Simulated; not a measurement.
Reading a saddle point

A first-order saddle point of C₂H₁₁AsSi, closed shell, PBE0-D4/def2-TZVP, with one imaginary mode of 1067i cm⁻¹:

```xyz
15
angstrom
Si -0.7081 -0.2222 -0.6189
C 0.8268 -1.4847 0.2512
H -0.5512 -1.1858 -1.7743
H -2.0766 -0.5200 -0.1359
C -0.2139 1.4042 -1.3812
H 0.2223 -0.4386 0.7813
As -0.6246 1.1322 1.8295
H 0.2703 -2.4119 0.1240
H 1.3518 -1.5077 1.2118
H 1.5490 -1.3291 -0.5490
H 0.8532 1.5777 -1.2148
H -0.7605 2.2420 -0.9475
H -0.3830 1.3628 -2.4613
H -0.6181 -0.0218 2.8301
H 0.8626 1.4030 2.0551
```

Computed with an electronic-structure code (basis: def2-TZVPP and def2-QZVPP); correlated methods freeze the cores. Filled d shells of the heavier atoms are correlated. The def2 sets are not built for correlating such inner shells, so the correlated values are less sure here. Extrapolation: Hartree–Fock as exp(−7.88 √X), correlation as X^−2.97.

Which contacts change along the imaginary mode, and what lies on either side? (A judgement: the text doesn't fix the answer.)

Computed: The step is C₂H₈Si (C[SiH2]C) + AsH₃ → CH₇AsSi ([CH3][SiH2][AsH2]) + CH₄, with the molecules in contact on both sides. Shortening one way: Si1–As7, C2–H6; lengthening the same way: Si1–C2, H6–As7.
| pair | one side (Å) | saddle (Å) | other side (Å) |
| --- | --- | --- | --- |
| Si1–As7 | 3.93 | 2.80 | 2.37 |
| C2–H6 | 4.94 | 1.32 | 1.09 |
| Si1–C2 | 1.87 | 2.17 | 4.14 |
| H6–As7 | 1.52 | 2.07 | 3.98 |

Which side is lower, and how far does the saddle lie above each? (To be estimated.)

Computed: The side with Si1–As7, C2–H6 short is lower by 8.37 kcal/mol; the saddle lies 74.36 kcal/mol above it and 65.99 kcal/mol above the other (CCSD(T) at an estimated basis limit (MP2 extrapolated from triple and quadruple zeta, plus CCSD(T) − MP2 in triple zeta); electronic energies).

No T1 diagnostic of these runs exceeds 0.012.

Labels in which every atom is bracketed show which atoms are joined, not bond orders.

For scale, one of the runs: CCSD(T)/def2-TZVPP, 306 basis functions, launched by `dft run in.yaml --threads 8 --pin off --events-out ev --progress --plain --max-ram 19148MiB`. Time: 4.9 min of wall clock on 8 CPU threads of an Arm Neoverse V2; the host was shared. Peak host memory: 10 GiB.
